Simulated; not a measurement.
Species: ZnF (charge 0, doublet). SMILES of the parent species: [F][Zn]
Geometry: optimised at B3LYP-D3(BJ)/def2-TZVP.

Unscaled harmonic wavenumbers (cm⁻¹) in rising order, each level at its own minimum reached from this structure; the order of modes can differ between levels, and a negative number is imaginary. B3LYP-D3(BJ)/def2-TZVP: 577.

HF/6-31G* with LANL2DZ past Ar: 690. Zero-point energy 1.0 against 0.8 kcal/mol; where all levels lie over 400 cm⁻¹, the wavenumbers are on average 1.196 times those of B3LYP-D3(BJ)/def2-TZVP.

B3LYP/6-31G* with LANL2DZ past Ar: 611. Zero-point energy 0.9 against 0.8 kcal/mol; where all levels lie over 400 cm⁻¹, the wavenumbers are on average 1.059 times those of B3LYP-D3(BJ)/def2-TZVP.
